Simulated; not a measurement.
Mo(SeMe2)(CO)5 (C₇H₆MoO₅Se). Total charge 0; singlet. Geometry r2SCAN-D4/def2-SVP.

```xyz
20

Mo   -1.211   -0.088    0.444
Se    0.756   -0.430   -1.334
C     2.209   -1.255   -0.322
C     1.588    1.328   -1.509
H     2.397   -0.682    0.596
H     3.109   -1.297   -0.951
H     1.885   -2.272   -0.066
H     1.817    1.734   -0.515
H     2.499    1.238   -2.117
H     0.863    1.976   -2.018
C    -2.684    0.156    1.755
O    -3.539    0.297    2.520
C    -2.516   -1.000   -0.845
O    -3.270   -1.508   -1.552
C     0.110    0.819    1.704
O     0.870    1.331    2.405
C    -1.659    1.722   -0.391
O    -1.918    2.747   -0.852
C    -0.773   -1.899    1.282
O    -0.532   -2.918    1.766
```

In the def2 sets Mo takes a core potential, while STO-3G treats all electrons; there is no spin–orbit coupling. Single mean-field runs in def2-TZVP are fitted with def2-universal-jkfit.

(1) Estimate the orbital energies around the gap (eV) with HF/STO-3G, LDA (SPW92)/def2-TZVP, revPBE-D4/def2-TZVP, PBE0-D4/def2-SVP, PBE0-D4/def2-TZVP.

Answers

(1) 
```csv
orbital,HF/STO-3G,LDA (SPW92)/def2-TZVP,revPBE-D4/def2-TZVP,PBE0-D4/def2-SVP,PBE0-D4/def2-TZVP
HOMO−5,-11.71,-9.59,-9.36,-10.82,-10.80
HOMO−4,-10.94,-8.95,-8.71,-10.01,-10.02
HOMO−3,-8.76,-7.08,-6.84,-7.98,-8.04
HOMO−2,-2.81,-6.24,-5.85,-6.76,-6.81
HOMO−1,-2.76,-5.96,-5.59,-6.51,-6.56
HOMO,-2.71,-5.83,-5.47,-6.38,-6.44
LUMO,6.50,-2.94,-2.51,-1.72,-1.82
LUMO+1,7.13,-2.48,-2.08,-1.18,-1.30
LUMO+2,7.18,-2.46,-2.06,-1.16,-1.27
LUMO+3,7.79,-2.15,-1.74,-0.76,-0.88
LUMO+4,8.30,-1.78,-1.42,-0.38,-0.59
LUMO+5,8.90,-1.39,-0.99,0.11,-0.07
```

Timing: 5 timed runs behind this (inputs of 20 atoms) took 3 to 8 s of wall time each (median 6 s), on one NVIDIA H100 GPU, with 2 threads of AMD EPYC 7R13. Among them: PBE0-D4/def2-SVP single point, 5 s; revPBE-D4/def2-TZVP single point, 7 s; PBE0-D4/def2-TZVP single point, 8 s. This isn't a like-for-like benchmark. The hosts and some GPUs were shared with other jobs. The program was a development build.
